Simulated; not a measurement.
```yaml
crystal:
  periodic: [false, false, false]
  atoms:
    - {symbol: B, position_ang: [-0.814627, 0.785000, 0.595552]}
    - {symbol: N, position_ang: [-1.095064, -0.629144, 0.664961]}
    - {symbol: C, position_ang: [-0.107839, -0.958914, -0.006814]}
    - {symbol: C, position_ang: [0.977397, -0.753862, -0.699589]}
    - {symbol: Se, position_ang: [0.849765, 1.166260, -0.461640]}
    - {symbol: H, position_ang: [-1.462531, 1.647830, 1.088709]}
    - {symbol: H, position_ang: [1.713999, -1.325272, -1.226977]}
basis:
  gaussian: {orbitals: def2-SVPD}
magnetization: {spin_polarized: true, initial_magnetization: 2}
hamiltonian: {xc: {name: BHLYP}, dispersion: d3bjatm}
```

```sh
$ dft run in.yaml --threads 2 --pin off --events-out ev --progress --plain --max-ram 4352MiB
```

Output, abridged:

```
Functional definition: BHLYP
1449 factors; their error is unknown
mean field evaluation 1: about -69598.3477 eV, gradient 3.3e1 eV
mean field evaluation 2: about -69588.6717 eV, gradient 5.3e1 eV
mean field evaluation 4: about -69603.9278 eV, gradient 3.0e0 eV
mean field evaluation 8: about -69604.0263 eV, gradient 3.2e-1 eV
mean field evaluation 16: about -69604.4299 eV, gradient 5.9e-3 eV
mean field -69604.42990018 eV, -2557.9156192544 hartree, gradient 4.9e-5 eV, S^2 2.015671; 2 other end points of the search recorded, 0 dependent functions left out
reference -69604.43008007 eV, -2557.9156258652 hartree; 31, 29 occupied and 106, 108 virtual orbitals, 1449 factors
Total energy: -69604.72307889 eV, -2557.9263933732 hartree
```

It took 9 s on 2 threads of an Arm Neoverse V2 on a shared host, with 0.5 GiB of host memory at the peak.
